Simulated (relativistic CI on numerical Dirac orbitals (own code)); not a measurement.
Calculated levels, Lv64+

Computed by Dirac-Coulomb-Breit CI, KLI orbitals optimised for each configuration, model QED, unscaled Slater integrals (own radial code, finite nucleus).

CI space (outside the closed core [Ar] 3d10): 4s²4p⁶4d¹⁰4f⁶, 4s²4p⁶4d⁹4f⁷, 4s²4p⁶4d¹⁰4f⁵5s, 4s²4p⁵4d¹⁰4f⁷, 4s²4p⁶4d¹⁰4f⁴5s², 4s²4p⁶4d¹⁰4f⁵5p, 4s²4p⁶4d¹⁰4f⁴5s5p, 4s²4p⁵4d¹⁰4f⁵5s², 4p⁶4d¹⁰4f⁸. Levels of other configurations are missing.

The lowest level is 4s²4p⁶4d¹⁰4f⁶ ³P0, with 48 % of that term; Hund's rules for 4s²4p⁶4d¹⁰4f⁶ give ⁷F with J = 0, of which the calculation keeps J, while another term leads.

```csv
No.,Configuration,Term,J,E (cm⁻¹),%,Landé g,jj configuration (%)
1,4s²4p⁶4d¹⁰4f⁶,³P,0,0,48,,4f5/2^6 (99)
2,4s²4p⁶4d¹⁰4f⁶,⁵D,1,367546,55,1.490,4f5/2^5 4f7/2 (99)
3,4s²4p⁶4d¹⁰4f⁶,³K,6,451474,21,1.024,4f5/2^5 4f7/2 (99)
4,4s²4p⁶4d¹⁰4f⁶,⁵D,2,463069,19,1.180,4f5/2^5 4f7/2 (95)
5,4s²4p⁶4d¹⁰4f⁶,³F,3,495492,19,1.096,4f5/2^5 4f7/2 (96)
6,4s²4p⁶4d¹⁰4f⁶,³G,4,521942,17,1.065,4f5/2^5 4f7/2 (95)
7,4s²4p⁶4d¹⁰4f⁶,³H,5,525011,19,1.049,4f5/2^5 4f7/2 (96)
8,4s²4p⁶4d¹⁰4f⁶,⁷F,0,766327,51,,4f5/2^4 4f7/2^2 (98)
9,4s²4p⁶4d¹⁰4f⁶,⁵D,2,772714,36,1.343,4f5/2^4 4f7/2^2 (96)
10,4s²4p⁶4d¹⁰4f⁶,⁵G,6,811105,28,1.069,4f5/2^4 4f7/2^2 (98)
11,4s²4p⁶4d¹⁰4f⁶,⁷F,3,823058,34,1.204,4f5/2^4 4f7/2^2 (92)
12,4s²4p⁶4d¹⁰4f⁶,³K,7,841350,31,1.039,4f5/2^4 4f7/2^2 (99)
13,4s²4p⁶4d¹⁰4f⁶,⁷F,1,849804,22,1.045,4f5/2^4 4f7/2^2 (96)
14,4s²4p⁶4d¹⁰4f⁶,⁷F,4,850576,26,1.139,4f5/2^4 4f7/2^2 (92)
15,4s²4p⁶4d¹⁰4f⁶,⁵G,5,854589,21,1.093,4f5/2^4 4f7/2^2 (93)
16,4s²4p⁶4d¹⁰4f⁶,³M,10,860632,32,1.025,4f5/2^4 4f7/2^2 (99)
17,4s²4p⁶4d¹⁰4f⁶,³I,5,870595,21,1.014,4f5/2^4 4f7/2^2 (98)
18,4s²4p⁶4d¹⁰4f⁶,¹L,8,876927,27,1.019,4f5/2^4 4f7/2^2 (99)
19,4s²4p⁶4d¹⁰4f⁶,³F,2,880816,25,1.061,4f5/2^4 4f7/2^2 (98)
20,4s²4p⁶4d¹⁰4f⁶,³F,3,895978,22,1.019,4f5/2^4 4f7/2^2 (97)
21,4s²4p⁶4d¹⁰4f⁶,³F,4,898618,16,0.993,4f5/2^4 4f7/2^2 (97)
22,4s²4p⁶4d¹⁰4f⁶,³M,9,903684,29,1.029,4f5/2^4 4f7/2^2 (98)
23,4s²4p⁶4d¹⁰4f⁶,⁵G,2,905063,24,1.055,4f5/2^4 4f7/2^2 (97)
24,4s²4p⁶4d¹⁰4f⁶,³H,6,911375,24,1.036,4f5/2^4 4f7/2^2 (97)
25,4s²4p⁶4d¹⁰4f⁶,³G,4,915282,26,1.048,4f5/2^4 4f7/2^2 (98)
26,4s²4p⁶4d¹⁰4f⁶,³H,5,922980,27,1.067,4f5/2^4 4f7/2^2 (98)
27,4s²4p⁶4d¹⁰4f⁶,⁵G,3,926957,20,0.973,4f5/2^4 4f7/2^2 (97)
28,4s²4p⁶4d¹⁰4f⁶,³I,6,927400,32,1.047,4f5/2^4 4f7/2^2 (98)
29,4s²4p⁶4d¹⁰4f⁶,³K,7,933855,28,1.011,4f5/2^4 4f7/2^2 (98)
30,4s²4p⁶4d¹⁰4f⁶,³L,8,936579,30,1.019,4f5/2^4 4f7/2^2 (97)
```

Energies count from the lowest computed level. Filled j subshells are mostly left out of the jj labels.

The mean weight of the leading LS term, summed over parents, in these 30 levels is 28 %, and that of the leading jj configuration (from the same eigenvectors) 97 %, so jj coupling describes them better and the LS labels are nominal.

At this charge energies of transitions that change n are usually good to better than 1 %, and those within a shell (Δn = 0) to a few per cent.

LS names give the leading component of a level, which can be under half, so a name can repeat, a term be missing and a line seem to break the LS rules.

The calculation behind this took 14 s of wall time on one thread (processor not recorded).
